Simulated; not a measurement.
The numbers below are computed, except where a source is named.
Problem. Numerical settings for the bohrium ion Bh2+, [Rn] 5f14 6d4 7s1. Level of theory: Dirac Kohn-Sham, PBEsol, spin-unpolarised, spherical densities, finite nucleus; open shells fill j = l - 1/2 first; Fermi nuclear charge, rms radius 5.97 fm (estimated from 0.836 A^(1/3) + 0.57 fm) (a radial shooting solver on a logarithmic mesh with Libxc functionals). The defaults (mesh step 0.008 in ln r, mesh end at 40 bohr or more with all orbitals vanishing there, Anderson mixing 0.5 over 9 steps, residual threshold near 1e-9 with the energy settled to 1e-9 hartree or 1e-11 of itself, here a cap of 100 iterations) give E = -41782.312 hartree and 6d3/2 at -22.289 eV in 15 iterations. Run on one thread of a shared host, so times are rough (Arm Neoverse V1): 0.23 s of CPU time, 0.23 s wall, 15 iterations on 2338 mesh points. One setting is changed at a time: mesh step in ln r 0.05; mesh step in ln r 0.03; mesh step in ln r 0.2; mesh end (bohr) 8; mesh end (bohr) 3; residual threshold 0.001; residual threshold 0.1; mixing 2.5; linear mixing, mixing 0.2; linear mixing, mixing 0.05; mixing history 3; iteration cap 5. Which runs fail to converge, and which converge to a wrong energy?

Solution. Not converged within the cap: mesh step in ln r 0.2; linear mixing, mixing 0.05; iteration cap 5. Settings that end as converged yet miss the energy by more than 1 mhartree: mesh end (bohr) 3 (+1.43 hartree).
